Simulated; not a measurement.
Relaxed structures of C$_{2}$H$_{4}$OSi, closed shell (PBE0-D4/def2-TZVP; forces vanish, vibrations not checked; lower isomers may exist, and structures with a doubtful reference or unclear bonds are left out; Å). Basis: def2-TZVPP; cores frozen in the correlated methods.

Question: Rank them by CCSD(T) energy, lowest first, and give each one's height above the lowest. Links in brackets join atoms within 1.22 times the sum of their covalent radii (1.1 for two metals). (To be estimated.)
A.
C₂H₄OSi (OC1=C[SiH2]1)
```
8
angstrom
O 0.7179 1.6945 -0.7352
C 0.3161 0.5526 -0.1701
C 0.7704 -0.2108 0.8221
Si -0.7327 -0.8985 0.0907
H 0.1055 1.9254 -1.4390
H 1.5971 -0.2035 1.5189
H -2.0612 -0.8002 0.7495
H -0.7131 -2.0596 -0.8368
```
B.
C₂H₄OSi (C#C[SiH2]O)
```
8
angstrom
O -0.9368 1.2153 -1.7096
C 1.7788 0.1207 0.9251
C 0.7393 0.0701 0.3144
Si -0.8443 0.0116 -0.5973
H 2.6986 0.1605 1.4628
H -0.7810 2.1126 -1.4120
H -1.9302 0.1035 0.4111
H -0.9392 -1.2538 -1.3542
```
C.
C₂H₄OSi ([OH][CH][CH][SiH])
```
8
angstrom
O 0.9599 1.8709 -0.4863
C 0.4039 0.6536 -0.4725
C 0.5098 -0.1895 0.5719
Si -0.2693 -1.8603 0.5585
H 0.7704 2.3149 -1.3180
H 1.0808 0.1682 1.4273
H -0.1505 0.3713 -1.3664
H -0.8546 -1.6821 -0.8497
```

Answer: The calculation gives: B (0.00 kcal/mol), A (43.66 kcal/mol), C (45.50 kcal/mol). Heights count from the lowest.

No T1 diagnostic of these runs exceeds 0.015. The restricted Hartree–Fock reference is unstable towards an unrestricted one at one or more of these structures.

For scale, one of the runs: CCSD(T)/def2-TZVPP, 191 basis functions, launched by `dft run in.yaml --threads 2 --pin off --events-out ev --progress --plain --max-ram 4352MiB`. Hardware: 2 CPU threads of an Intel Xeon Platinum 8488C, shared host. Wall time 39 s; peak host memory 2.1 GiB.
